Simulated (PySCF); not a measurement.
**C2H6Ge**

The system: C2H6Ge, a small molecule; neutral, singlet. The structure, one conformer, was relaxed in the gas phase by PBE0-D3(BJ)/def2-SVP. No frequency run checks that it is a minimum.

SMILES: C=[CH][GeH3]

Coordinates in Å:
```
Ge1    -0.580    1.067   -0.616
C2      0.576   -0.426   -0.173
C3      0.492   -1.106    0.973
H4     -1.369    0.777   -1.908
H5      0.251    2.345   -0.845
H6     -1.562    1.293    0.548
H7      1.338   -0.720   -0.906
H8     -0.247   -0.858    1.743
H9      1.160   -1.945    1.198
```

Shieldings: GIAO PBE0/pcSseg-2. Shifts are against computed references at the same level: C TMS (σ 184.1 ppm), H TMS (σ 31.24 ppm). Core levels by delta-SCF with SCAN, pcX-2 on the ionised atom and pcseg-1 elsewhere, spin-free X2C; from the vacuum level, for chosen atoms.

Question: Give the NMR and core-level values of the distinct atoms.

Answer: 
```
   atoms         bonded to  σ (ppm)  δ (ppm)  core level (eV)
     Ge1         1 C + 3 H   1550.0        -                -
      C2  1 C + 1 Ge + 1 H     39.3    144.8        1s 290.33
      C3         1 C + 2 H     37.4    146.7        1s 290.52
H4 H5 H6              1 Ge    27.10     4.15                -
      H7               1 C    24.69     6.56                -
      H8               1 C    25.01     6.23                -
      H9               1 C    24.85     6.40                -
```

Values are those of this one static structure, with the three H of a rotating XH3 group averaged; atoms that internal rotation interchanges would show their mean in an NMR spectrum.

The core-hole states of C2, C3 are spin-contaminated (⟨S²⟩ 0.82, 0.80 against 0.75 for a pure doublet), so those values and differences from them are less sure.

Question: By CAM-B3LYP/def2-SVPD (TDDFT singlets, Tamm-Dancoff triplets, ionisation by delta-SCF), where does absorption start, and what does vertical ionisation take?

Answer: The lowest singlet lies at 6.80 eV (f 0.002), the strongest of the first 6 at 7.30 eV (f 0.441), the lowest triplet at 4.27 eV; vertical ionisation takes 10.16 eV.

Shieldings and excitations lack spin-orbit coupling, which matters at and next to atoms heavier than Zn.

The 3 runs behind this took 100 s in all, one thread each of Arm Neoverse N1 on a shared host, launched as `OMP_NUM_THREADS=1 python cluster_run.py task.json out`.
